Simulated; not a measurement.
PBE against CCSD(T) for MgF. Each level is taken at its own relaxed geometries (where no basis is named, def2-TZVP; correlated levels with the program's default frozen cores; DFT functionals carry a dispersion term only where D3 is named; B3LYP without a tag has the VWN-RPA local term).

The structure compared is the lowest at CCSD(T) among those that both levels reach and that pass the checks made (modes over 15 cm⁻¹, clear bonding, no singlet with degenerate open orbitals and, where defined, T1 under 0.022 for singlets or 0.03 for open shells and <S²> within 0.1 of the pure value). Its geometry at CCSD(T):

```xyz
2

Mg    -0.4201    -0.4334    -0.6435
F      0.4201     0.4334     0.6435
```
Charge 0, spin multiplicity 2.

```tsv
quantity	B3LYP/6-31G*	LDA/6-31G*	PBE	r2SCAN	B3LYP (VWN5)	PBE0	CCSD(T)
mean F–Mg bond of the doublet (Å)	1.751	1.742	[?]	1.766	1.771	1.764	1.765
highest mode of the doublet (cm⁻¹)	740	743	[?]	700	689	698	702
```

Estimate the withheld PBE values from the levels shown.


- mean F–Mg bond of the doublet (Å), PBE: 1.784
- highest mode of the doublet (cm⁻¹), PBE: 668

PBE − CCSD(T): mean F–Mg bond of the doublet (Å) +0.019; highest mode of the doublet (cm⁻¹) -34.

Open shells are unrestricted. CCSD(T) started from a stationary point reached with PBE0/def2-TZVP. Multiplicity 4 is left out (unconverged or unlike at the two levels, or too high above the lowest end found). The multiplicity alone is fixed; the levels may sit in different spatial states. 

CCSD(T) is a level with limits of its own, so these are differences from it and not errors. Differences are taken before rounding.
Like structures have the same bonds, angles within 12° and torsions within 30°; open shells and d-metal species must also agree within 0.045 Å and 12 % in the top mode, and such a diatomic may not be both longer by over 0.015 Å and stiffer by over 3 % at one level, to screen out the grossest mismatches of electronic state.
CCSD(T): Frozen core orbitals: 2, fewer than the noble-gas cores hold.
Bonds are judged by distance (1.2 times the sum of covalent radii, 1.32 for bridging hydrogen, 1.5 where pieces are held stiffly; atoms across a flat four-ring of two O, N, S or halogen bridges, and doubly bridged s-block atoms, are not joined).
